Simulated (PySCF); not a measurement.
Ra2OF2: from a saddle point downhill

PySCF 2.14.0, RKS BP86, Ra CRENBL with ECP78, O def2-SVP, F def2-SVP; non-relativistic Hamiltonian with scalar-relativistic core potentials where named; density fitting; no spin-orbit coupling. Relaxed within the symmetry of its start, the geometry (D∞h) is

```xyz
5

Ra    0.0000    0.0000    2.4469
Ra    0.0000    0.0000   -2.4469
O     0.0000    0.0000    0.0000
F     0.0000    0.0000    4.8670
F     0.0000    0.0000   -4.8670
```

and its lowest harmonic modes are -137, -137, -102, -102, -38, -38 cm⁻¹ (negative: unstable). It was moved along the lowest mode and relaxed again, within the group C2v that the move left.

Problem. Where does it end, and how much lower?

Solution. In C2v, 1.227 eV lower, after 24 steps:
```xyz
5

Ra    0.7354   -0.1437    2.3386
Ra    0.7354   -0.1437   -2.3386
O     1.0581   -0.2068    0.0000
F    -1.5231    0.2976    2.6863
F    -1.5231    0.2976   -2.6863
```

Problem. How do the contacts change?

Solution. 
```json
{"contact": "Ra1–O3 (O)", "saddle (Å)": "2.447", "end (Å)": "2.362"}
{"contact": "Ra1–F4 (F)", "saddle (Å)": "2.420", "end (Å)": "2.327"}
{"contact": "Ra2–F5 (F)", "saddle (Å)": "2.420", "end (Å)": "2.327"}
```


No frequency check is given for the end, and other unstable modes may remain.

State: singlet.

Run times: 4 timed runs behind this (inputs of 5 atoms) took 14 s to 1.7 min of wall time each, on 2 threads of Arm Neoverse V1. The hosts were shared with other jobs, which can slow a run.
